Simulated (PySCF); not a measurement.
n-butyl acetate (C6H12O2), singlet, geometry from GFN2-xTB.

Here is a job for PySCF.
```python
from pyscf import gto, scf, dft

mol = gto.Mole()
mol.atom = '''
    C    -3.89440677    0.59454652   -0.33914431
    C    -2.68001968   -0.31588928   -0.20491072
    C    -1.38482384    0.48734588   -0.11951388
    C    -0.17218977   -0.42092200    0.01524335
    O     1.00033746    0.39177182    0.08275542
    C     2.16802990   -0.25184192    0.17766581
    C     3.31561892    0.72248799    0.23727749
    O     2.26799694   -1.44948390    0.20894184
    H    -3.81830555    1.20228703   -1.23782775
    H    -4.80696323    0.00670346   -0.39843415
    H    -3.96943663    1.25962206    0.51805895
    H    -2.78316202   -0.93130463    0.69123698
    H    -2.63196905   -0.98823606   -1.06403610
    H    -1.41976689    1.15834622    0.74057834
    H    -1.26798427    1.09989802   -1.01525903
    H    -0.23298041   -1.03303909    0.92249391
    H    -0.08587689   -1.09870449   -0.84185072
    H     3.18703026    1.38072010    1.09268432
    H     3.31828247    1.33210993   -0.66271262
    H     4.25120428    0.17893113    0.32178314
'''
mol.basis = 'sto-3g'
mol.verbose = 4
mol.build()

mf = dft.RKS(mol)
mf.xc = 'blyp'
mf = mf.density_fit(auxbasis='def2-universal-jkfit')
mf.kernel()
```

Estimate the HOMO-LUMO gap that PySCF with DF-BLYP/STO-3G returns for this input.

5.08 eV

Estimate the nuclear repulsion energy that DF-BLYP/STO-3G returns for this input.

377.9346 Eh

Estimate the Mulliken (on the basis functions themselves) charges in atom order that DF-BLYP/STO-3G returns for this input.

C1 -0.23, C2 -0.13, C3 -0.14, C4 -0.04, O5 -0.18, C6 0.22, C7 -0.25, O8 -0.23, H9 0.08, H10 0.08, H11 0.08, H12 0.07, H13 0.07, H14 0.08, H15 0.08, H16 0.08, H17 0.08, H18 0.09, H19 0.09, H20 0.09

Give the number of basis functions at the level DF-BLYP/STO-3G.

52

What is the computed dipole moment (DF-BLYP/STO-3G)?

1.54 D
